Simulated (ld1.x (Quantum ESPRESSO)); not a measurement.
## Pseudopotential generation for Hf: RRKJ, Wu–Cohen, scalar-relativistic.

hafnium (Hf), norm-conserving RRKJ (Kleinman–Bylander form), made with ld1.x (Quantum ESPRESSO) 7.5 (Wu–Cohen, scalar-relativistic). Core [Xe], reference 4f14 5d2 6s2 6p0. Waves: 6s (bound): rc 2.25 bohr; 6p (bound, empty): rc 4.10 bohr; 5d (bound): rc 2.60 bohr; 4f (bound): rc 0.55 bohr. Local part: all-electron potential smoothed inside 1.40 bohr (lloc = -2). Core correction: none.

All-electron outer shells of the reference configuration (Wu–Cohen, scalar-relativistic, ld1.x):

```csv
shell,level (eV),outermost node (bohr),outermost maximum (bohr)
5s,-67.01,0.55,1.01
5p,-35.56,0.60,1.16
4f,-16.82,–,0.45
6s,-5.14,1.37,2.89
5d,-2.71,0.67,1.69
6p,-1.35,1.66,4.00
```

(1) Does this generation succeed?

Results:

(1) No. ld1.x (Quantum ESPRESSO) 7.5 stopped with "compute_chi: n is too large": the Bessel-function wave could not be built (negative determinant in compute_phi), and the routine for χ then failed on it.

Timing: the calculation behind this lasted 0.7 s of wall time on one thread (processor not recorded).
